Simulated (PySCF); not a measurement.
Calculation: PBE-D3(BJ)/def2-TZVP // CAM-B3LYP-D3(BJ)/def2-SVP run with PySCF. Isolated molecules, 0 K electronic values unless said otherwise. One relaxed conformer stands for a flexible species; it need not be the lowest. Excitations are Tamm–Dancoff values on a coarser integration grid. The basis has no diffuse functions, so Rydberg states are missing or too high.

Reference species (SMILES): `C[N](C)[In]([F])[F]` (C–N–In–F torsion 180°) (neutral, multiplicity 1).

```yaml
S1 oscillator strength: 0.010
T1 excitation (TDA): 2.14 eV
HOMO: -5.52 eV
S1 excitation (TDA): 2.55 eV
```

Changed species: `C[N](C)[In]([F])[N](C)C` (C–N–In–F torsion 180°, F–In–N–C torsion 180°) (2 of 3 F replaced by N(CH3)2; the reference has 1 of 3 F replaced by N(CH3)2).

Problem. Give the shifts of the S1 oscillator strength, T1 excitation (TDA), HOMO and S1 excitation (TDA).

Solution. the S1 oscillator strength stays essentially unchanged; the T1 excitation (TDA) rises by 0.23 eV, to 2.37 eV; the HOMO rises by 0.79 eV, to -4.73 eV; the S1 excitation (TDA) goes up by 0.16 eV, to 2.71 eV.
